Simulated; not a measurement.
Reactions of `O=C(S)[SeH]`.

Program: an electronic-structure code. Geometries: PBE0-D4/def2-TZVP. ΔE: electronic, gas phase. CBS: MP2 limit from def2 TZ/QZ plus the TZ coupled-cluster correction, frozen cores. This one scheme is used for every species, atoms too. DFT in def2-TZVPP. Open shells (•) are unrestricted, without spin–orbit coupling. Spin–orbit coupling would lower the free atoms: a little for C, O, S; clearly for Se. Bonds to Se are less sure, by a few kJ/mol each and by 10 to 20 or more in all where they break to atoms, as the def2 sets lack core-valence functions. Scalar relativity is left out up to krypton. Each species was taken in one conformer, which may not be the lowest.

```csv
reaction,CCSD/CBS(def2) (kJ/mol),r2SCAN-D4 (kJ/mol),HF/CBS(def2) (kJ/mol),CCSD(T)/CBS(def2) (kJ/mol)
`O=C(S)[SeH]` + `N=C[SiH2]N` → `N=C[SiH2][SeH]` + `NC(=O)S`,-51,-50,-64,-47
`O=C(S)[SeH]` + `O=C[SeH]` → `O=C[Se]C(=O)S` + H₂Se,9,7,18,6
`O=C(S)[SeH]` + `N[SiH3]` → `N[SiH2]C(=O)[SeH]` + H₂S,-28,-21,-24,-27
`O=C(S)[SeH]` + `O[SiH3]` → `O=C([SeH])O[SiH3]` + H₂S,-28,-24,-45,-25
`O=C(S)[SeH]` + `N[SiH3]` → `O=C(S)N[SiH3]` + H₂Se,-47,-42,-63,-43
`O=C(S)[SeH]` + `O=C([SiH3])O[SiH3]` → `O=C([SeH])O[SiH3]` + `O=C([SiH3])S`,-2,-5,-4,-2
`O=C(S)[SeH]` + `O[SiH3]` → H₂Se + `O=C(S)O[SiH3]`,-30,-27,-51,-26
`O=C(S)[SeH]` → C• + 2 H• + O• + S• + Se•,1987,2084,1264,2051
```

Largest T1 diagnostic: 0.017, for `O=C([SiH3])S`.

Wall times of runs on species here (3 to 11 atoms): PBE0-D4/def2-TZVPP single point (16 runs), 0.25 to 6 s each; CCSD(T)/def2-TZVPP single point (16 runs), 0.3 s to 6.2 min each. They ran on 2 to 4 threads of various AMD EPYC, Arm Neoverse and Intel Xeon processors (where recorded). Some hosts were shared, so the times are rough. The program was a development build.
